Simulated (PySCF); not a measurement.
## Telling isomers of C5H6F3P apart by NMR

[PySCF 2.14.0 with density-fitted response routines: GFN2-xTB geometry; GIAO PBE0/pcSseg-1 shieldings; no solvent; single conformer; equivalent nuclei averaged; no relativistic terms]

Shifts are taken against calculated references (same method and geometry level): ¹H (σref 31.72), ¹³C (σref 186.93) vs TMS. Splittings of carbon signals by F and P are missing where no couplings were computed. Where no couplings were computed, multiplicities follow the n + 1 count of equivalent neighbours, and m marks all less simple cases (inequivalent or close neighbours, rings, F or P nearby). Shifts are as computed. Against solution values, carbons near 30 ppm lie about +3 ppm off and those near 130 ppm about +5 ppm. Of 1211 compounds with measured shifts, 218 miss one by over three times the rms of a fit or turn the order of signals round; such compounds aren't used in these exercises.

(1) Tabulate the signals of `FC(F)(F)P1CC=CC1`, `C/C=C/P=C/C(F)(F)F`, `CC(C)=C=PC(F)(F)F` and their relative energies.

(2) What is the quickest way to tell C/C=C/P=C/C(F)(F)F from CC(C)=C=PC(F)(F)F?

(3) What is the quickest way to tell FC(F)(F)P1CC=CC1 from CC(C)=C=PC(F)(F)F?

(4) What is the quickest way to tell FC(F)(F)P1CC=CC1 from C/C=C/P=C/C(F)(F)F?

Results:

(1) 
| SMILES | carbon types | δC | δH | E rel. (kcal/mol) |
| --- | --- | --- | --- | --- |
| FC(F)(F)P1CC=CC1 | 1×C 2×CH 2×CH2 | 143.5, 137.6, 35.7 | 6.15 (m, 2H), 2.92 (m, 4H) | 0.0 |
| C/C=C/P=C/C(F)(F)F | 1×C 3×CH 1×CH3 | 176.0, 161.8, 148.6, 134.8, 25.8 | 8.21 (m, 1H), 7.27 (m, 1H), 6.97 (m, 1H), 2.22 (d, 3H) | 15.8 |
| CC(C)=C=PC(F)(F)F | 3×C 2×CH3 | 270.9, 140.5, 132.2, 24.1 | 2.09 (s, 6H) | 27.1 |

Energies are electronic energies at PBE0/pcSseg-1 on these geometries, without zero-point or thermal terms, each for the one conformer computed, which needn't be the lowest.

(2) Count the carbon signals: 5 against 4. The first has a carbon double-bonded to a heavier main-group atom (CH) at 176.0 ppm, the second a cumulene carbon (C) at 270.9 ppm. In the proton spectra the most deshielded non-exchanging signals are 8.21 (m, 1H) and 2.09 (s, 6H).

(3) Count the carbon signals: 3 against 4. The first has an alkene CH at 137.6 ppm, the second a cumulene carbon (C) at 270.9 ppm. Their most deshielded carbons lie at 143.5 and 270.9 ppm. In the proton spectra the most deshielded non-exchanging signals are 6.15 (m, 2H) and 2.09 (s, 6H).

(4) Count the carbon signals: 3 against 5. The first has an allylic sp3 CH2 bonded to P at 35.7 ppm, the second an allylic methyl carbon (CH3) at 25.8 ppm. Their most deshielded carbons lie at 143.5 and 176.0 ppm. In the proton spectra the most deshielded non-exchanging signals are 6.15 (m, 2H) and 8.21 (m, 1H).

Time and hardware: 3 timed runs behind this (PBE0/pcSseg-1 NMR shielding; inputs of 15 atoms) took 26 to 41 s of wall time each, on one thread of various AMD EPYC and Arm Neoverse processors. The hosts were shared with other jobs, which can slow a run.
